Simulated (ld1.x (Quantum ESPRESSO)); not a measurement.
Cf (Z = 98): RRKJ pseudisation with PBEsol, fully relativistic reference atom.

- Element: californium (Cf)
- Generator: ld1.x (Quantum ESPRESSO) 7.5
- Type: norm-conserving RRKJ (Kleinman–Bylander form)
- Functional: PBEsol
- Relativity: fully relativistic
- Frozen core: [Xe] 4f14 5d10
- Valence charge: 20
- Reference configuration: 5f10 6s2 6p6 6d0 7s2 7p0
- Partial waves: 6p (bound): rc 3.02 bohr; 6d (bound, empty): rc 3.72 bohr; 5f (bound): rc 1.26 bohr; 6s (bound): rc 2.58 bohr
- Local potential: the s channel
- Core correction: none

Open shells are filled in proportion to 2j + 1 (rel_dist='average').

Occupied shells without a wave of their own: 7s. They enter only through the test configuration that unscreens the potential.

Poles of the logarithmic derivatives, all-electron (AE) and pseudo (PS). s: poles at -4.1, 0.4, 4.1 (AE) and -3.9, -0.2, 2.5 (PS) Ry. p1/2: poles at 1.0, 4.9 (AE) and 0.7, 4.0 (PS) Ry. p3/2: poles at -1.5, 1.5 (AE) and -1.4, 1.2, 4.4 (PS) Ry. d3/2: poles at 0.2, 2.9 (AE) and 0.3, 3.0 (PS) Ry. d5/2: poles at 0.3, 3.0 (AE) and 0.4, 3.1 (PS) Ry. f5/2: poles at -0.3, 2.0 (AE) and -0.2, 1.9 (PS) Ry. f7/2: poles at -0.2, 2.1 (AE) and -0.0, 2.0 (PS) Ry. Test radius 4.04 bohr.

* Configuration tests: no test is counted, since the test run did not reproduce the reference configuration

A Bessel basis up to 400 Ry misses an occupied level by 1.33 Ry, so cutoffs and ghosts were not judged. The potential misses its own reference levels by up to 2.5 eV, so it is not fit for use.

Timing: the run behind this took 16 s (wall time) on one thread (processor not recorded).
